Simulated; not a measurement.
Program: an electronic-structure code.

Input:

```yaml
crystal:
  periodic: [false, false, false]
  atoms:
    - { symbol: C, position_ang: [-1.668125, 0.059543, 0.703534] }
    - { symbol: B, position_ang: [-0.182261, 0.276851, 1.17937] }
    - { symbol: C, position_ang: [1.061775, 0.137992, 0.296536] }
    - { symbol: C, position_ang: [0.984856, -0.193921, -1.012988] }
    - { symbol: O, position_ang: [2.112122, -0.315708, -1.799006] }
    - { symbol: H, position_ang: [-2.142481, -0.715964, 1.326114] }
    - { symbol: H, position_ang: [-2.25164, 0.974082, 0.896671] }
    - { symbol: H, position_ang: [-1.815834, -0.217148, -0.348125] }
    - { symbol: H, position_ang: [-0.019443, 0.577582, 2.335563] }
    - { symbol: H, position_ang: [2.065349, 0.303147, 0.693023] }
    - { symbol: H, position_ang: [0.036237, -0.38212, -1.516899] }
    - { symbol: H, position_ang: [1.896345, -0.559535, -2.719894] }
basis:
  gaussian: { orbitals: "6-31G" }
hamiltonian:
  xc: r2scan
  dispersion: d4
neb:
  order_check: false
  images: 7
  f_tol: 0.05
  max_iterations: 8
  initial_path: idpp
  final_atoms:
    - { symbol: C, position_ang: [-1.68242516, 0.07247449, 0.7593106] }
    - { symbol: B, position_ang: [-0.15781179, 0.25899284, 1.10117443] }
    - { symbol: C, position_ang: [0.9963972, 0.08653242, 0.10989853] }
    - { symbol: C, position_ang: [0.79646521, -0.25089026, -1.18990896] }
    - { symbol: O, position_ang: [1.76144224, -0.42621546, -2.1518881] }
    - { symbol: H, position_ang: [-2.11806264, -0.68836773, 1.42698643] }
    - { symbol: H, position_ang: [-2.22663149, 1.0012731, 0.99475666] }
    - { symbol: H, position_ang: [-1.92306455, -0.20713722, -0.2736936] }
    - { symbol: H, position_ang: [0.11956187, 0.56144495, 2.23501162] }
    - { symbol: H, position_ang: [2.03162498, 0.23652267, 0.43688298] }
    - { symbol: H, position_ang: [-0.18134595, -0.42485672, -1.62554099] }
    - { symbol: H, position_ang: [2.66075008, -0.27497208, -1.7890906] }
  relax_end_points: true
```

Run as:

```bash
$ dft run input.yaml --threads 1 --pin off --max-ram 2048MiB --backend cpu --events-out ev --progress --plain --runs-dir out
```

Question: Does this input run?

Answer: The input was rejected before any iteration.

```
Error: invalid value for `basis.gaussian`: such a run doesn't read neb.relax_end_points; remove what it names
```

Run time: the r2SCAN-D4/6-31G path search behind this (12 atoms in its input) lasted 0.02 s of wall time on one thread of Arm Neoverse V2. The host was shared, and the program was a development build.
